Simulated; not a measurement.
The same atomization along the group F, Cl, Br.

Computed with an electronic-structure code on PBE0-D4/def2-TZVP structures; ΔE is electronic, products minus reactants. CCSD(T)/CBS is the MP2 limit (def2-TZVPP, def2-QZVPP) plus CCSD(T) − MP2 in def2-TZVPP, frozen cores. This one scheme is used for every species, atoms too. For atomizations the MP2-based limit and the directly extrapolated one differ by several kJ/mol either way, and by 10 to 25 for some Ge, Se and Sn compounds, so smaller differences from it don't rank the levels. Functionals use def2-TZVPP. No spin–orbit coupling; open shells (•) take unrestricted orbitals. Spin–orbit coupling would lower the free atoms: a little for B, C, Cl, F; clearly for Br. For Br outer-core shells are correlated without core-valence functions, so the limit isn't a true one: a few kJ/mol of doubt a bond, and 10 to 20 or more in all where bonds break to atoms. Scalar relativity is left out up to krypton. One conformer a species, not always the lowest.

```csv
reaction,B97M-V (kcal/mol),PBE-D4 (kcal/mol),CCSD(T)/CBS(def2) (kcal/mol)
`CCB(N)F` → B• + F• + 2 C• + 7 H• + N•,1161.8,1182.7,1156.8
`CCB(N)Cl` → B• + Cl• + 2 C• + 7 H• + N•,1120.5,1138.5,1112.5
`CCB(N)Br` → B• + Br• + 2 C• + 7 H• + N•,1103.0,1123.5,1099.6
```

Largest T1 diagnostic: 0.014, for B•.

Wall-clock times of runs on species here (12 atoms): PBE-D4/def2-TZVPP single point (3 runs), 1 to 3.2 s each; B97M-V/def2-TZVPP single point (3 runs), 2.8 to 13 s each; PBE0-D4/def2-TZVP relaxation (3 runs), 11 to 35 s each; CCSD(T)/def2-TZVPP single point (3 runs), 46 s to 6.1 min each. They ran on 4 threads of AMD EPYC 9R45 or Arm Neoverse V2. The hosts were shared with other jobs. The program was a development build.
